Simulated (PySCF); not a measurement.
Field gradients at the hydrogen positions

C4H7F4S (charge +1).
Z-matrix (Å and degrees, GFN2-xTB geometry), rows numbered from 1:
```
C 
S   1  1.8061
C   2  1.8571  1   98.98
F   3  1.3429  2  107.99  1    50.05
C   2  1.8315  1   99.20  3   101.21
C   5  1.5346  2  109.67  1   172.15
F   6  1.3326  5  110.69  2   -57.49
F   6  1.3398  5  110.50  2    60.88
F   6  1.3195  5  111.08  2  -178.64
H   1  1.0880  2  107.96  3    71.64
H   1  1.0874  2  111.16  3   -49.26
H   1  1.0871  2  108.23  3  -170.93
H   3  1.0944  2  109.38  1   169.39
H   3  1.0939  2  108.22  1   -68.36
H   5  1.0934  2  110.99  1   -66.57
H   5  1.0924  2  108.34  1    54.48
```

Level: PBE0/pcSseg-1 (PySCF, non-relativistic); Q(2H) = 0.00286 b; rigid geometry, the same for H and D, with no vibrational averaging.

Question: Rank these positions by the coupling χzz of a deuteron there, largest first.
A. H14 (methylene hydrogen)
B. H16 (methylene hydrogen)
C. H10 (methyl hydrogen)

Answer: C (202 kHz), B (193 kHz), A (187 kHz).

Q: Give the electric field gradient Vzz (the principal value of largest size), its asymmetry and the 2H coupling at each hydrogen.

A: 
```tsv
atom	bonded to	bond length (Å)	Vzz (au)	η	χzz (kHz)
H10	C1	1.088	0.2999	0.09	202
H11	C1	1.087	0.2977	0.07	200
H12	C1	1.087	0.3018	0.08	203
H13	C3	1.094	0.2731	0.06	184
H14	C3	1.094	0.2777	0.06	187
H15	C5	1.093	0.2815	0.06	189
H16	C5	1.092	0.2869	0.08	193
```

Q: A static deuteron (I = 1) shows a doublet split by (3/2)χ, (3/4)χ(1 + η) and (3/4)χ(1 − η) with the field along z, y and x of the gradient. What are these for H15?

A: With |χ| = 189.2 kHz and η = 0.057: 284, 150 and 134 kHz, to first order and without motion.

One conformer (not necessarily the lowest) at the GFN2-xTB geometry, without solvent, vibrations or thermal averaging. GFN2-xTB bond lengths can be off by several hundredths of an ångström, more for odd bonds, and the gradients follow them. With so small a basis the couplings can be 20 % off.

The PBE0/pcSseg-1 NMR shielding run behind this (16 atoms in its input) took 56 s of wall time on one thread (processor not recorded).
